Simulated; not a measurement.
Charge is removed step by step from the 5p3/2 level of the hafnium ion Hf3+, starting from [Kr] 4d10 4f14 5s2 5p(1/2: 2, 3/2: 4) 5d1. All-electron calculation, Dirac Kohn-Sham, PBE, spin-unpolarised, spherical densities, finite nucleus; open shells fill j = l - 1/2 first; Fermi nuclear charge, rms radius 5.347 fm. Program: a radial shooting solver on a logarithmic mesh with Libxc functionals. At the starting occupation the eigenvalue is -60.122 eV. Estimate the energy to remove one whole electron from this level, the eigenvalue at the end, and how far E(n) bends from a straight line.

Answer. Delta-SCF 67.638 eV; final eigenvalue -75.286 eV; the deviation from the straight line is -1.896 eV at 0.5 electron removed, the largest on the grid computed. Slater's transition state (half an electron removed) gives 67.605 eV. Integrating minus the eigenvalue over the occupation (Janak's theorem) gives 67.638 eV. The mean slope of the eigenvalue, de/dn, is 15.2 eV per electron.

Time and hardware: 9 timed runs behind this took 0.18 s of wall time each, on one thread (processor not recorded).
